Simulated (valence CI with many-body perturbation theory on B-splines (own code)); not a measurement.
# Lr97+: electric-dipole lines

Computed by relativistic CI+MBPT: four valence electrons over a frozen Dirac-Fock core [He], radial functions for each j: 11 s, 11 p, 10 d, 8 f, 5 g, 2 h, with the one-electron correlation potential Σ1, the two-electron term Σ2, the three-electron term Σ3, Breit, model QED; selected CI, second order for the rest, scaled by the run's own slope (own B-spline code, finite nucleus).

The last digits are not significant, and no measured levels were compared; by estimate large intervals hold to a few tenths of a per cent, small ones and those within an open d or f shell to about a per cent. Among the levels kept, up to 1200 cm⁻¹ of a level comes from second order outside the variational space, and about a tenth of that is noise between levels of different J, which matters for small intervals.

Lines 51 to 100 of 600 in falling wavelength, among levels below 289880 × 10³ cm⁻¹, chosen from the strongest by gf and those to the six lowest levels. Wavelengths and rates use the calculated energies. Electric multipoles are in the length gauge with retardation, E1 and E2 with the static RPA response of the core. Weak lines are less certain than strong ones. Lines between different terms over intervals too small for the method are left out, as are lines whose strength nearly cancels. The highest levels of a list are the least certain.

Levels are named by their leading jj configuration (3d3/2^4 stands for four electrons in 3d with j = 3/2), which in mixed levels can hold well under half, so a name can repeat and another be missing. Letters in brackets count levels of one name in rising energy.

```tsv
λ vac (nm)	Upper	Lower	A (s⁻¹)	S (a.u.) with core polarisation	S without
2.118	(2s^2 2p3/2 3d5/2) J=4	(2s^2 2p3/2 3p3/2) J=3	8.57e+11	3.62e-02	3.62e-02
2.087	(2s 2p1/2 2p3/2 3d5/2) J=2 [a]	(2s 2p1/2 2p3/2 3p3/2) J=1 [a]	5.30e+11	1.19e-02	1.19e-02
2.080	(2s 2p1/2 2p3/2 3d5/2) J=2 [b]	(2s 2p1/2 2p3/2 3p3/2) J=2 [b]	2.96e+11	6.56e-03	6.56e-03
2.055	(2p1/2^2 2p3/2 3d5/2) J=2	(2s 2p1/2 2p3/2 3d5/2) J=1 [b]	2.19e+11	4.69e-03	4.69e-03
2.051	(2s^2 2p3/2 3d5/2) J=2	(2s^2 2p3/2 3p3/2) J=1	5.86e+11	1.25e-02	1.25e-02
2.032	(2s 2p1/2 2p3/2^2) J=1 [a]	(2s^2 2p3/2^2) J=2	6.04e+10	7.49e-04	7.51e-04
2.031	(2s 2p1/2 2p3/2^2) J=2 [b]	(2s^2 2p3/2^2) J=2	4.36e+10	9.00e-04	9.01e-04
2.022	(2p1/2^2 2p3/2 3d5/2) J=3	(2p1/2^2 2p3/2 3p3/2) J=3	2.15e+11	6.13e-03	6.14e-03
2.022	(2s 2p1/2 2p3/2 3d5/2) J=1 [c]	(2s 2p1/2 2p3/2 3p3/2) J=1 [b]	5.57e+11	6.81e-03	6.82e-03
2.016	(2s 2p1/2 2p3/2 3d5/2) J=3 [a]	(2s 2p1/2 2p3/2 3p3/2) J=3 [a]	1.61e+11	4.56e-03	4.56e-03
2.008	(2s 2p1/2 2p3/2 3d5/2) J=4 [b]	(2s 2p1/2 2p3/2 3p3/2) J=4	2.18e+11	7.84e-03	7.84e-03
2.007	(2p1/2^2 2p3/2 3d5/2) J=1	(2s 2p1/2 2p3/2 3d5/2) J=1 [c]	4.34e+11	5.19e-03	5.19e-03
1.991	(2s 2p1/2 2p3/2 3d5/2) J=2 [b]	(2s 2p1/2 2p3/2 3p3/2) J=2 [a]	1.81e+11	3.54e-03	3.54e-03
1.988	(2s 2p1/2 2p3/2 3d5/2) J=1 [a]	(2s 2p1/2 2p3/2 3p3/2) J=1 [a]	3.69e+11	4.30e-03	4.30e-03
1.981	(2s^2 2p3/2 3d5/2) J=3	(2s^2 2p3/2 3p3/2) J=3	2.03e+11	5.45e-03	5.45e-03
1.946	(2s 2p1/2 2p3/2 3d5/2) J=1 [c]	(2s 2p1/2 2p3/2 3p3/2) J=2 [b]	3.00e+11	3.28e-03	3.28e-03
1.934	(2p1/2^2 2p3/2 3d3/2) J=3	(2s 2p1/2 2p3/2 3d3/2) J=4	1.44e+11	3.59e-03	3.60e-03
1.926	(2p1/2^2 2p3/2 3d5/2) J=4	(2s 2p1/2 2p3/2 3d5/2) J=5	1.43e+11	4.55e-03	4.56e-03
1.913	(2p1/2^2 2p3/2 3p3/2) J=3	(2s 2p1/2 2p3/2 3p3/2) J=4	1.57e+11	3.80e-03	3.80e-03
1.910	(2s^2 2p3/2 3d5/2) J=1	(2s^2 2p3/2 3p3/2) J=1	5.37e+11	5.53e-03	5.53e-03
1.879	(2s 2p1/2^2 2p3/2) J=1	(2s^2 2p1/2 2p3/2) J=2	1.20e+11	1.18e-03	1.18e-03
1.842	(2s 2p1/2^2 2p3/2) J=1	(2s^2 2p1/2 2p3/2) J=1	2.53e+10	2.34e-04	2.35e-04
1.374	(2s^2 2p1/2 4d3/2) J=1	(2s^2 2p1/2 4p1/2) J=0	6.83e+12	2.62e-02	2.62e-02
1.354	(2s 2p1/2^2 4d3/2) J=1	(2s 2p1/2^2 4p1/2) J=1	3.61e+12	1.33e-02	1.33e-02
1.353	(2s 2p1/2^2 4d3/2) J=2	(2s 2p1/2^2 4p1/2) J=1	1.06e+13	6.50e-02	6.50e-02
1.352	(2s 2p1/2^2 4d3/2) J=1	(2s 2p1/2^2 4p1/2) J=0	7.18e+12	2.62e-02	2.62e-02
1.349	(2s^2 2p1/2 4d3/2) J=2	(2s^2 2p1/2 4p1/2) J=1	1.08e+13	6.52e-02	6.52e-02
1.341	(2s 2p1/2^2 4p3/2) J=1	(2s 2p1/2^2 4s) J=0	8.39e+12	3.00e-02	3.00e-02
1.333	(2s^2 2p1/2 4d3/2) J=1	(2s^2 2p1/2 4p1/2) J=1	3.81e+12	1.33e-02	1.33e-02
1.323	(2s^2 2p1/2 4p3/2) J=1	(2s^2 2p1/2 4s) J=1	4.36e+12	1.50e-02	1.50e-02
1.321	(2s^2 2p1/2 4p3/2) J=2	(2s^2 2p1/2 4s) J=1	1.29e+13	7.37e-02	7.37e-02
1.320	(2s^2 2p1/2 4p3/2) J=1	(2s^2 2p1/2 4s) J=0	8.74e+12	2.97e-02	2.97e-02
1.319	(2s 2p1/2^2 4p3/2) J=2	(2s 2p1/2^2 4s) J=1	1.30e+13	7.33e-02	7.33e-02
1.313	(2s 2p1/2^2 4p3/2) J=1	(2s 2p1/2^2 4s) J=1	4.44e+12	1.49e-02	1.49e-02
0.5776	(2s 2p1/2 2p3/2 3p3/2) J=3 [b]	(2s 2p1/2 2p3/2 3s) J=2 [c]	3.52e+12	2.35e-03	2.35e-03
0.5765	(2s 2p1/2 2p3/2 3d3/2) J=1 [c]	(2s 2p1/2 2p3/2 3p1/2) J=1 [c]	4.19e+12	1.19e-03	1.19e-03
0.5758	(2s 2p1/2 2p3/2 3p3/2) J=1 [b]	(2s 2p1/2 2p3/2 3s) J=2 [c]	4.71e+12	1.33e-03	1.33e-03
0.5731	(2s 2p1/2 2p3/2 3d3/2) J=3 [b]	(2s 2p1/2 2p3/2 3p1/2) J=2 [b]	1.69e+13	1.10e-02	1.10e-02
0.5722	(2s^2 2p1/2 3d3/2) J=1	(2s^2 2p1/2 3p1/2) J=0	2.14e+13	5.93e-03	5.93e-03
0.5719	(2s 2p1/2 2p3/2 3d3/2) J=1 [d]	(2s 2p1/2 2p3/2 3p1/2) J=1 [c]	1.66e+13	4.58e-03	4.58e-03
0.5718	(2s 2p1/2 2p3/2 3d3/2) J=2 [d]	(2s 2p1/2 2p3/2 3p1/2) J=1 [c]	2.21e+13	1.02e-02	1.02e-02
0.5703	(2s 2p1/2 2p3/2 3d3/2) J=2 [b]	(2s 2p1/2 2p3/2 3p1/2) J=2 [b]	2.12e+13	9.69e-03	9.69e-03
0.5686	(2s 2p1/2 2p3/2 3d3/2) J=0 [b]	(2s 2p1/2 2p3/2 3p1/2) J=1 [c]	2.10e+13	1.91e-03	1.91e-03
0.5660	(2s 2p1/2 2p3/2 3d3/2) J=1 [b]	(2s 2p1/2 2p3/2 3p1/2) J=2 [b]	2.64e+13	7.10e-03	7.10e-03
0.5613	(2s 2p1/2 2p3/2 3d5/2) J=3 [b]	(2p1/2^2 2p3/2 3s) J=2	3.46e+12	2.11e-03	2.11e-03
0.5610	(2s 2p1/2 2p3/2 3d3/2) J=3 [a]	(2s 2p1/2 2p3/2 3p1/2) J=3	3.68e+12	2.24e-03	2.24e-03
0.5600	(2s^2 2p3/2 3d3/2) J=2	(2s^2 2p3/2 3p1/2) J=1	1.71e+13	7.41e-03	7.41e-03
0.5597	(2s^2 2p3/2 3d3/2) J=2	(2s^2 2p3/2 3p1/2) J=2	1.69e+13	7.33e-03	7.33e-03
0.5593	(2s 2p1/2^2 3d3/2) J=1	(2s 2p1/2^2 3p1/2) J=0	2.36e+13	6.11e-03	6.11e-03
0.5591	(2p1/2^2 2p3/2 3d3/2) J=2	(2p1/2^2 2p3/2 3p1/2) J=1	1.76e+13	7.61e-03	7.61e-03
```

The run behind this took 81 s (wall time) on one thread of Intel Xeon Platinum 8488C (Sapphire Rapids). The host was shared, so the time is rough.
